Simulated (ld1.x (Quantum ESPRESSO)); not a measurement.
# Building the PAW potential for magnesium (Mg) (LDA (PZ), scalar-relativistic).

| Item | Value |
| --- | --- |
| Element | magnesium (Mg) |
| Generator | ld1.x (Quantum ESPRESSO) 7.5 |
| Type | PAW |
| Functional | LDA (PZ) |
| Relativity | scalar-relativistic |
| Frozen core | [He] 2s2 |
| Valence charge | 8 |
| Reference configuration | 2p6 3s2 3p0 |
| Partial waves | 3s (bound): rcut 2.35, rcutus 2.95 bohr; 3s channel at 0.95 Ry: rcut 2.35, rcutus 2.95 bohr; 2p (bound): rcut 1.40, rcutus 1.55 bohr; 3p (bound, empty): rcut 1.40, rcutus 1.55 bohr |
| Local potential | all-electron potential smoothed inside 2.15 bohr (lloc = -1) |
| Core correction | Bessel-smoothed model core, default radius (core density twice the valence density) |
| Augmentation charge | GAUSS, radius 1.10 bohr |

What the tests gave:

```
Cutoffs needed                            : 30 Ry and 55 Ry (the cutoffs (Ry, on a coarse ladder) from which the occupation-weighted sum of valence levels, in a spherical-Bessel basis at the reference potential, stays within 10 and 1 mRy of its value at 400 Ry) The cutoffs count occupied waves only; the empty 3p level needs 45 Ry at the loose tolerance.
Ghost test                                : no extra level below or beside the all-electron valence levels (s, p, d, f tested) (spherical-Bessel basis up to 400 Ry, 20 bohr box)
Configuration tests                       : test run stopped at test 1 of 9 (negative rho)
Lowest eigenvalue of the overlap operator : 0.10 (p channel)
```

Generation and tests took about 0.54 s on one core of a shared server CPU.
